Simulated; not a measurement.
Reaction (cleavage of the Si–Ge bond): `[Cl][GeH2][SiH2]Br` + `C=N` → `C=N[SiH2]Br` + `[Cl][GeH3]`

Calculated with an electronic-structure code (gas phase, PBE0-D4/def2-TZVP geometries, no zero-point term in ΔE). CCSD(T)/CBS is the MP2 limit (def2-TZVPP, def2-QZVPP) plus CCSD(T) − MP2 in def2-TZVPP, frozen cores. This one scheme is used for every species. Functionals use def2-TZVPP. For Br, Ge outer-core shells are correlated without core-valence functions, which leaves a few kJ/mol of doubt a bond. Scalar relativity is left out up to krypton. One conformer a species, not always the lowest.

```csv
level,ΔE (kcal/mol)
ωB97X-V,-6.3
r2SCANh,-6.1
LC-ωPBE,-6.0
MP2/def2-QZVPP,-7.6
```

**Question.** What does CCSD(T)/CBS give? (Best estimate.)

**Answer.** Computed: -5.8 kcal/mol. The listed levels differ from it by -0.5, -0.3, -0.2, -1.8 kcal/mol.

**Question.** What do rigid-rotor, harmonic-oscillator terms from PBE0-D4/def2-TZVP frequencies (298.15 K, 1 bar) make of the CCSD(T)/CBS value? (Estimate.)

**Answer.** The calculation gave: ΔZPE = -1.4 kcal/mol, ΔH = -7.8 kcal/mol, ΔS = -18 J/(mol·K), ΔG = -6.5 kcal/mol. Modes under 50 cm⁻¹ make the entropy rough.

Largest T1 diagnostic among the species: 0.012.

In def2-TZVPP, CCSD(T) changes the Hartree–Fock value by +4.3 kcal/mol (the triples alone add +0.3 kcal/mol) and MP2 changes it by +2.8 kcal/mol. From PBE to PBE0 (25 % exact exchange), in def2-TZVPP and without D4, ΔE moves by −1.0 kcal/mol. The D4 term adds +0.8 kcal/mol with B3LYP and +0.5 kcal/mol with PBE0; it sums over pairs of atoms, weighted by their polarisabilities, and B3LYP, whose exchange is more repulsive, gets the larger term.

B3LYP here is the variant with VWN-RPA as its local correlation; programs differ in this.

CCSD(T)/CBS has its own doubt, a few kJ/mol and more with outer-core shells, so smaller differences from it don't rank the levels.

Wall-clock times of runs on species here (5 to 8 atoms): PBE0-D4/def2-TZVPP single point (4 runs), 0.8 to 2.9 s each on 2 to 4 threads; wB97X-V/def2-TZVPP single point (4 runs), 2.8 to 7 s each on 2 to 4 threads; CCSD(T)/def2-QZVPP single point, 21 s on 2 threads; PBE0-D4/def2-TZVP vibrational analysis (4 runs), 11 s to 2 min each on 2 to 4 threads. The processor was Arm Neoverse V2 (where recorded). Some hosts were shared with other jobs. The program was a development build.
